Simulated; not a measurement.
Results of a calculation; reference values are marked as such.
Problem. Valence configurations of Rf I (all share [Rn]). Code: a radial shooting solver on a logarithmic mesh with Libxc functionals. Model: Dirac Kohn-Sham, LDA (Slater exchange, Perdew-Wang correlation), spin-unpolarised, spherical densities, point nucleus; open shells fill j = l - 1/2 first. Order these by energy: 5f14 6d1 7s2 7p1; 5f13 6d2.5 7s2 7p0.5; 5f12.5 6d2.5 7s2 7p1; 5f13.5 6d2 7s2 7p0.5; 5f14 6d2 7s1 7p1; 5f14 6d4; 5f14 6d1.5 7s2 7p0.5; 5f12 6d4 7s2; 5f14 7s2 7p2; 5f14 6d2 7s2.

Solution. From the lowest, in eV above it: 5f14 6d2 7s2 0.000; 5f14 6d1.5 7s2 7p0.5 0.398; 5f14 6d1 7s2 7p1 1.001; 5f14 7s2 7p2 2.905; 5f14 6d2 7s1 7p1 3.937; 5f14 6d4 6.837; 5f13.5 6d2 7s2 7p0.5 7.410; 5f13 6d2.5 7s2 7p0.5 15.379; 5f12.5 6d2.5 7s2 7p1 25.588; 5f12 6d4 7s2 32.983. NIST lists [Rn] 5f14 6d2 7s2 as the ground configuration; this level of theory agrees among the configurations tried. The energies are those of spherical spin-averaged densities, not of single terms.

Timing: 10 timed runs behind this took 0.22 to 0.25 s of wall time each (median 0.24 s), on one thread (processor not recorded).
